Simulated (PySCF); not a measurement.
## Two-component Hartree-Fock for Np⁶⁶⁺ (neptunium, charge +66)

Start: [Ar] 3d9; 3d3/2 filled at m_j = -3/2, -1/2, +1/2, +3/2; 3d5/2 filled at m_j = -3/2, -1/2, +1/2, +3/2, +5/2. Calculated with PySCF 2.14 in an even-tempered Gaussian basis (15 s from 23 bohr⁻², ratio 2.8; 13 p from 29 bohr⁻², ratio 2.8; 8 d from 29 bohr⁻², ratio 2.8; 3 f from 100 bohr⁻², ratio 3): generalised Hartree-Fock with the X2C-1e Hamiltonian and a Gaussian nucleus; one run each with spin-orbit coupling (SO) switched off, then screened by Boettger's factors.

```tsv
spinor shell	electrons	ε, spin-free (eV)	ε, screened SO (eV)	weight of nominal j (screened SO)	rms radius, screened SO (bohr)
1s1/2	2	-123887.2	-123805.5	1.000	0.0150
2s1/2	2	-26943.3	-26917.7	1.000	0.0607
2p1/2	2	-23118.8	-26127.5	1.000	0.0508
2p3/2	4	-23118.8	-22056.8	1.000	0.0603
3s1/2	2	-9852.7	-9845.4	1.000	0.152
3p1/2	2	-8760.5	-9506.0	1.000	0.144
3p3/2	4	-8760.5	-8489.4	1.000	0.162
3d3/2	4	-7871.3	-7994.5	0.999	0.139
3d5/2	5	-7871.3	-7786.5	0.999	0.143
```

| quantity | spin-free | screened SO |
| --- | --- | --- |
| E (hartree) | -24658.35080 | -24748.22093 |
| M_J | 5/2 | 5/2 |
| ⟨J²⟩ | 8.750 | 8.750 |
| ⟨L²⟩ | 6.000 | 6.177 |
| ⟨S²⟩ | 0.750 | 0.927 |

Each row is a mean over spinors that exchange with the open shell spreads.

Breit and QED terms are absent; they matter most for the inner s and p1/2 levels.

Densities and radii are taken from the X2C orbitals without a picture-change correction, which distorts them close to the nucleus.

Without spin-orbit coupling the j labels of p, d and f shells carry no meaning; the spin-free column gives the mean over the occupied spinors of each nl shell.
